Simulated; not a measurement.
Reaction (redistribution): `[NH2][GeH]([F])[SiH3]` + `CS[SiH2][SiH2]N` → `C[S][GeH]([NH2])[F]` + `N[SiH2][SiH2][SiH3]`

Isolated molecules relaxed with PBE0-D4/def2-TZVP; ΔE leaves out vibrations. CCSD(T)/CBS adds triple-zeta CCSD(T) − MP2 to the extrapolated MP2 energy (def2 sets, frozen cores). DFT in def2-TZVPP. For Ge outer-core shells are correlated without core-valence functions, which leaves a few kJ/mol of doubt a bond. Scalar relativity is left out up to krypton. One conformer a species, not always the lowest.

```json
{"level": "PBE-D4", "ΔE (kcal/mol)": "2.9", "difference from CCSD(T)/CBS": "-0.3"}
{"level": "r2SCAN-D4", "ΔE (kcal/mol)": "2.5", "difference from CCSD(T)/CBS": "-0.7"}
{"level": "PBE0-D4", "ΔE (kcal/mol)": "2.7", "difference from CCSD(T)/CBS": "-0.5"}
{"level": "ωB97X-V", "ΔE (kcal/mol)": "3.0", "difference from CCSD(T)/CBS": "-0.2"}
{"level": "PBE", "ΔE (kcal/mol)": "2.4", "difference from CCSD(T)/CBS": "-0.8"}
{"level": "r2SCAN", "ΔE (kcal/mol)": "2.4", "difference from CCSD(T)/CBS": "-0.8"}
{"level": "PBE0", "ΔE (kcal/mol)": "2.2", "difference from CCSD(T)/CBS": "-1.0"}
{"level": "MP2/def2-TZVPP", "ΔE (kcal/mol)": "2.9", "difference from CCSD(T)/CBS": "-0.3"}
{"level": "SCS-MP2/def2-TZVPP", "ΔE (kcal/mol)": "2.8", "difference from CCSD(T)/CBS": "-0.4"}
{"level": "CCSD/def2-TZVPP", "ΔE (kcal/mol)": "2.0", "difference from CCSD(T)/CBS": "-1.2"}
{"level": "CCSD(T)/def2-TZVPP", "ΔE (kcal/mol)": "2.0", "difference from CCSD(T)/CBS": "-1.2"}
{"level": "HF/def2-QZVPP", "ΔE (kcal/mol)": "1.9", "difference from CCSD(T)/CBS": "-1.3"}
{"level": "MP2/def2-QZVPP", "ΔE (kcal/mol)": "3.6", "difference from CCSD(T)/CBS": "0.4"}
{"level": "HF/CBS(def2)", "ΔE (kcal/mol)": "1.9", "difference from CCSD(T)/CBS": "-1.3"}
{"level": "MP2/CBS(def2)", "ΔE (kcal/mol)": "4.1", "difference from CCSD(T)/CBS": "0.9"}
{"level": "CCSD/CBS(def2)", "ΔE (kcal/mol)": "3.2", "difference from CCSD(T)/CBS": "0.0"}
{"level": "CCSD(T)/CBS", "ΔE (kcal/mol)": "3.2", "difference from CCSD(T)/CBS": "0"}
```

Largest T1 diagnostic among the species: 0.012.

The D4 term adds +0.8 kcal/mol with B3LYP and +0.5 kcal/mol with PBE0; it sums over pairs of atoms, weighted by their polarisabilities, and B3LYP, whose exchange is more repulsive, gets the larger term.

B3LYP here is the variant with VWN-RPA as its local correlation; programs differ in this.

CCSD(T)/CBS has its own doubt, a few kJ/mol and more with outer-core shells, so smaller differences from it don't rank the levels.

Wall times of runs on species here (10 to 14 atoms): PBE0-D4/def2-TZVPP single point (4 runs), 2 to 7.5 s each on 2 to 4 threads, plus one NVIDIA H100 GPU for one of the runs; r2SCAN-D4/def2-TZVPP single point (4 runs), 2.3 to 8.5 s each on 2 to 4 threads, plus one NVIDIA H100 GPU for one of the runs; MP2/def2-QZVPP single point (4 runs), 3.6 to 27 s each on 2 to 4 threads, plus one NVIDIA H100 GPU for 2 of the runs; CCSD(T)/def2-TZVPP single point (4 runs), 3.5 s to 2.7 min each on 2 to 4 threads, plus one NVIDIA H100 GPU for 2 of the runs. They ran on AMD EPYC 7R13 or Arm Neoverse V2. The hosts and some GPUs were shared, and the program was a development build.
